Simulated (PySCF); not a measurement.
Compound: CH10GeOSi2.
SMILES: `[SiH3]C([SiH3])[O][GeH3]`

A PySCF run (density fitting, gas phase, GFN2-xTB geometry) gave HOMO -8.63 eV, LUMO 0.73 eV, dipole 1.22 D and E = -2774.859 Eh.

Question: Which of these levels was it?
A. BP86/def2-SVPD
B. CAM-B3LYP/def2-SVPD
C. WP04/cc-pVDZ
D. PBE0/pcSseg-1

Answer: B. It is CAM-B3LYP/def2-SVPD. All candidates on this geometry:

```tsv
level and settings	kind	basis functions	SCF cycles	E (Eh)	HOMO (eV)	LUMO (eV)	dipole (D)
BP86/def2-SVPD, grid level 3, energy threshold 1e-08 Eh	GGA	209	10	-2775.0968	-6.06	-1.07	1.13
WP04/cc-pVDZ, grid level 3	global hybrid fitted to proton shifts	141	12	-2795.7051	-8.19	-1.41	1.19
PBE0/pcSseg-1	global hybrid	173	12	-2774.4036	-7.28	0.03	1.18
CAM-B3LYP/def2-SVPD	range-separated hybrid	209	10	-2774.8586	-8.63	0.73	1.22
```

The nearest other candidate, by the summed differences of HOMO and LUMO, is PBE0/pcSseg-1: its HOMO differs by +1.35 eV and its LUMO by -0.70 eV. Cycle counts include a coarse-grid stage where the run had one. WP04 was designed for NMR shieldings or shifts; total energies of different functionals aren't comparable.

Shape of the structure used: `[SiH3:1][CH:2]([SiH3:3])[O:4][GeH3:5]`: Si1–C2–O4–Ge5 -152°.

Wall time of the runs with 15 atoms in the input: PBE0/pcSseg-1 NMR shielding, 30 s; WP04/cc-pVDZ indirect spin-spin coupling, 31 s; BP86/def2-SVPD indirect spin-spin coupling, 45 s; TDDFT CAM-B3LYP/def2-SVPD, 99 s. They ran on one thread of Arm Neoverse N1 or Arm Neoverse V1. This isn't a like-for-like benchmark. The hosts were shared with other jobs.
